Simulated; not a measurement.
All-electron atom: Os+ in [Xe] 4f14 5d6 6s1. Method: scalar-relativistic Kohn-Sham, BLYP, spin-unpolarised, spherical densities, finite nucleus; Fermi nuclear charge, rms radius 5.4126 fm; computed with a radial shooting solver on a logarithmic mesh with Libxc functionals.

Normalised radial functions P(r) = r R(r), r in bohr:

r	4d	5s	6s
0.001409	0.0001	0.0920	0.0304
0.001895	0.0001	0.1127	0.0372
0.002568	0.0003	0.1364	0.0450
0.003481	0.0006	0.1612	0.0532
0.004717	0.0014	0.1838	0.0607
0.006393	0.0031	0.1989	0.0656
0.008595	0.0068	0.1980	0.0653
0.01165	0.0151	0.1702	0.0561
0.01579	0.0327	0.1033	0.0340
0.0214	0.0687	-0.0083	-0.0028
0.029	0.1379	-0.1513	-0.0500
0.03899	0.2564	-0.2757	-0.0910
0.05284	0.4460	-0.3057	-0.1007
0.07161	0.6892	-0.1543	-0.0505
0.09705	0.8969	0.1620	0.0541
0.1315	0.8822	0.4292	0.1416
0.1768	0.4594	0.3332	0.1076
0.2397	-0.3881	-0.1885	-0.0665
0.3248	-1.2594	-0.6379	-0.2089
0.4402	-1.5979	-0.3803	-0.1057
0.5966	-1.2619	0.4779	0.1852
0.8085	-0.6552	1.1307	0.3351
1.087	-0.2244	1.0831	0.1331
1.473	-0.0440	0.6032	-0.2983
1.997	-0.0044	0.2003	-0.6308
2.706	-0.0002	0.0372	-0.6670
3.667	0.0000	0.0033	-0.4594
4.93	0.0000	0.0001	-0.2118
6.682	0.0000	0.0000	-0.0570
9.056	0.0000	0.0000	-0.0080

4d: eigenvalue -280.68 eV, 1 radial node at r = 0.211 bohr, <r> = 0.489 bohr, 90 % of the charge inside 0.732 bohr. 5s: eigenvalue -99.470 eV, 4 radial nodes at r = 0.0210, 0.0840, 0.218, 0.509 bohr, <r> = 1.01 bohr, 90 % of the charge inside 1.44 bohr. 6s: eigenvalue -13.141 eV, 5 radial nodes at r = 0.0210, 0.0839, 0.217, 0.495, 1.20 bohr, <r> = 2.79 bohr, 90 % of the charge inside 4.09 bohr.

The calculation behind this took 0.21 s (wall time) on one thread (processor not recorded).
